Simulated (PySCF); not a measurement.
Level of theory: B3LYP-D3(BJ)/def2-TZVP // PBE0-D4/def2-TZVP (PySCF 2.14.0). All species are isolated molecules in the gas phase. B3LYP has the VWN-RPA correlation part, as in Gaussian. Delta-SCF ions had no search for a lower state. 

Reference species (SMILES): `c1cc[nH+]cc1` (charge +1, multiplicity 1).

The HOMO comes out as -13.21 eV and the LUMO is -7.18 eV. The vertical electron affinity (Delta-SCF) is 4.98 eV.

Changed species: `C1C[CH+]C=CN=1` (not the most basic site) (proton added at C2; the reference has proton added at N4).

**Question.** Give the shifts of the HOMO, LUMO and vertical electron affinity (Delta-SCF).

**Answer.** the HOMO rises by 0.23 eV, to -12.98 eV; the LUMO drops by 1.99 eV, to -9.17 eV; the vertical electron affinity (Delta-SCF) increases by 2.03 eV, to 7.01 eV.
